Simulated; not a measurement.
Values are calculated unless marked as measured or tabulated.
The dubnium ion Db4+, 101 electrons, occupied as [Rn] 5f14 6d1 (the NIST ground configuration). Level of theory: non-relativistic Kohn-Sham, LDA (Slater exchange, Perdew-Wang correlation), spin-unpolarised, spherical densities, point nucleus; relativity is left out, which matters for an element this heavy (a radial shooting solver on a logarithmic mesh with Libxc functionals).

Radial electron density D(r) = 4 pi r^2 rho(r):

| r (bohr) | D(r) (e/bohr) |
|---|---|
| 0.001365 | 14.74 |
| 0.00185 | 24.45 |
| 0.002487 | 38.67 |
| 0.003371 | 59.06 |
| 0.004532 | 83.85 |
| 0.006142 | 110.5 |
| 0.008258 | 130.5 |
| 0.01119 | 137.1 |
| 0.01517 | 130.9 |
| 0.02039 | 130.2 |
| 0.02764 | 155.2 |
| 0.03716 | 191.6 |
| 0.05036 | 196.3 |
| 0.0677 | 176.1 |
| 0.09176 | 190.3 |
| 0.1234 | 195.0 |
| 0.1672 | 148.8 |
| 0.2248 | 153.1 |
| 0.3046 | 130.7 |
| 0.4096 | 64.15 |
| 0.5551 | 62.94 |
| 0.7463 | 50.16 |
| 1.011 | 24.35 |
| 1.36 | 13.20 |
| 1.843 | 5.294 |
| 2.478 | 1.118 |
| 3.358 | 0.1081 |
| 4.515 | 0.005247 |

D(r) has 5 maxima, at r = 0.0108, 0.0443, 0.110, 0.247, 0.587 bohr, and minima at 0.0181, 0.0716, 0.187, 0.462 bohr, inside which lie 1.89, 11.38, 31.64, 61.97 electrons.

Cost: the run behind this took 0.17 s of wall time on one thread (processor not recorded).
